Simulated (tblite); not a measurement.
Compound: C₆H₁₀FNSi.
Numbering: `[CH2:1]=[C:2]([F:3])[CH2:4][SiH2:5][CH2:6][CH2:7][C:8]#[N:9]` (hydrogens: H10, H11 on C1; H12, H13 on C4; H14, H15 on Si5; H16, H17 on C6; H18, H19 on C7)

Cartesian coordinates in Å at the GFN2-xTB level; atoms count from 1:
```xyz
19
C6H10FNSi angstrom
C      3.721    0.308    0.329
C      2.729   -0.167   -0.400
F      2.881   -1.372   -1.010
C      1.393    0.423   -0.637
Si     0.042   -0.627    0.220
C     -1.600    0.327    0.069
C     -2.727   -0.369    0.836
C     -3.957    0.370    0.711
N     -4.914    0.983    0.590
H      4.644   -0.232    0.442
H      3.631    1.255    0.826
H      1.386    1.449   -0.277
H      1.200    0.440   -1.711
H     -0.079   -1.935   -0.428
H      0.388   -0.788    1.639
H     -1.894    0.425   -0.977
H     -1.489    1.343    0.454
H     -2.476   -0.447    1.897
H     -2.888   -1.379    0.450
```

Method: GFN2-xTB as coded in tblite; computed harmonic values from a numerical Hessian at the method's own geometry, unscaled. The method is semi-empirical: single wavenumbers can be off by several per cent or more. Modes of hydrogen on silicon can be 10 to 20 % off. One conformer, not necessarily the lowest.

Harmonic wavenumbers (cm⁻¹): 25.2, 42.0, 57.4, 69.6, 77.5, 129.0, 185.9, 246.1, 361.2, 384.2, 439.3, 446.6, 503.8, 532.7, 565.2, 705.0, 718.4, 721.7, 744.4, 766.9, 776.5, 791.8, 859.3, 884.1, 898.2, 940.2, 982.9, 1066.7, 1092.3, 1101.6, 1203.5, 1211.4, 1230.7, 1242.8, 1316.3, 1378.8, 1435.4, 1440.3, 1475.0, 1728.8, 2227.4, 2260.4, 2411.2, 2958.5, 2973.4, 2975.4, 2977.6, 2988.4, 3020.6, 3134.5, 3172.9.

A = 5285, B = 416.2, C = 405.6 MHz; mass 143.057 u (most abundant isotopes); point group C1, symmetry number 1.

What is the zero-point energy?

½Σν̃ = 30940 cm⁻¹ = 88.46 kcal/mol.

What is S at 350 K and 1 bar for an ideal gas of classical rigid rotors and harmonic oscillators?

Translation 41.61, rotation 30.74, vibration 45.40: S = 117.7 cal/(mol K).

And Cp and H(350 K) − H(0)?

Cp = 47.93 cal/(mol K), of which vibrations give 39.98 (their classical limit is 51 R = 101.3); H(350 K) − H(0) = 10.25 kcal/mol without the zero-point energy, 7.47 from vibrations.

Blend soft modes into free rotors: weight 1/[1 + (100 cm⁻¹/ν̃)⁴] for the oscillator and the rest for a rotor with moment μB/(μ + B), μ = h/(8π²ν), B = 10⁻⁴⁴ kg m². What vibrational entropy results?

38.80 cal/(mol K) in place of 45.40, which changes −T·S at 350 K by +2.31 kcal/mol.

How do the functions run with temperature in this model?

```tsv
T (K)	S (cal/(mol K))	Cp (cal/(mol K))	H − H(0) (kcal/mol)	G − H(0) (kcal/mol)	ln q(vib)
100	77.8	21.8	1.60	-6.18	3.70
200	95.8	31.7	4.26	-14.91	7.34
300	110.8	42.8	7.98	-25.25	10.56
500	137.1	60.8	18.45	-50.11	16.59
800	169.6	77.3	39.40	-96.31	24.86
1000	187.7	84.4	55.61	-132.08	29.86
```

q(vib) and H(0) count from the zero-point level.

Which modes carry the vibrational entropy at 350 K?

25.2 cm⁻¹: 6.49; 42.0 cm⁻¹: 5.48; 57.4 cm⁻¹: 4.86; 69.6 cm⁻¹: 4.48; 77.5 cm⁻¹: 4.27; 129.0 cm⁻¹: 3.27 cal/(mol K); the other 45 give 16.54 together.

What must be added to the electronic energy to get the Gibbs energy at 350 K and 1 bar?

ZPE + [H(350 K) − H(0)] − T·S = 88.46 + 10.25 − 41.21 = 57.50 kcal/mol.

Hindered rotation and anharmonicity are outside this model. Other conformers, if any are populated, would add a mixing term that is left out. The structure is chiral; the term R ln 2 for an equal mix with its mirror image is left out.

The run took 0.68 s wall on an Arm Neoverse V2 with one thread (shared host). This covers the Hessian and the dipole derivatives.
